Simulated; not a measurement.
C3H12InN (SMILES CNC.[CH3][InH2]), singlet, geometry from GFN2-xTB (such geometries of metal compounds can be far from the true shape) (core potentials on In); PBE0/def2-SV(P).

Input for the program:
Input:
```yaml
crystal:
  periodic: [false, false, false]
  atoms:
    - {symbol: In, position_ang: [-0.05213716, -0.43579028, -0.66564924]}
    - {symbol: H, position_ang: [1.51039613, -1.09990077, -0.43978410]}
    - {symbol: H, position_ang: [-1.29535394, -1.59707022, -0.45089738]}
    - {symbol: C, position_ang: [-0.37533686, 1.38400783, -1.86445228]}
    - {symbol: H, position_ang: [-1.24658065, 1.93144607, -1.49915739]}
    - {symbol: H, position_ang: [-0.55108727, 1.14375464, -2.91300088]}
    - {symbol: H, position_ang: [0.49450756, 2.04116452, -1.81356522]}
    - {symbol: C, position_ang: [0.79267666, 1.47155935, 1.72071464]}
    - {symbol: N, position_ang: [-0.18964886, 0.41352067, 1.54160524]}
    - {symbol: C, position_ang: [0.02729054, -0.69194454, 2.46360127]}
    - {symbol: H, position_ang: [0.82710685, 1.83595658, 2.75457700]}
    - {symbol: H, position_ang: [1.77421258, 1.07990002, 1.44711963]}
    - {symbol: H, position_ang: [0.55551999, 2.30087526, 1.05335464]}
    - {symbol: H, position_ang: [-1.11754202, 0.79684486, 1.71488061]}
    - {symbol: H, position_ang: [-0.00189204, -0.36961440, 3.51127904]}
    - {symbol: H, position_ang: [1.00118588, -1.13433441, 2.24929844]}
    - {symbol: H, position_ang: [-0.73599253, -1.45167901, 2.29229033]}
basis:
  gaussian:
    orbitals: def2-SV_P_.json
hamiltonian:
  xc: pbe0
```
The basis file holds def2-SV(P) in the JSON format of the Basis Set Exchange.

Task: What does the program print? Leave out banner, timings and long lists.

Result: 
```
Functional definition: PBE0
1302 factors; integrals over basis functions are off by at most 9.8e-4 eV
mean field evaluation 1: about -9950.0017 eV, gradient 6.2e1 eV
mean field evaluation 2: about -9945.2606 eV, gradient 7.3e1 eV
mean field evaluation 4: about -9959.4790 eV, gradient 3.2e0 eV
mean field evaluation 8: about -9959.8160 eV, gradient 2.1e-1 eV
mean field evaluation 16: about -9959.8161 eV, gradient 4.1e-5 eV
mean field -9959.81611848 eV, -366.0164913483 hartree, gradient 4.1e-5 eV, S^2 0.000000; 0 other end points of the search recorded, 0 dependent functions left out
reference -9959.81615922 eV, -366.0164928453 hartree; 29, 29 occupied and 77, 77 virtual orbitals, 1302 factors
Total energy: -9959.81615922 eV, -366.0164928453 hartree
```
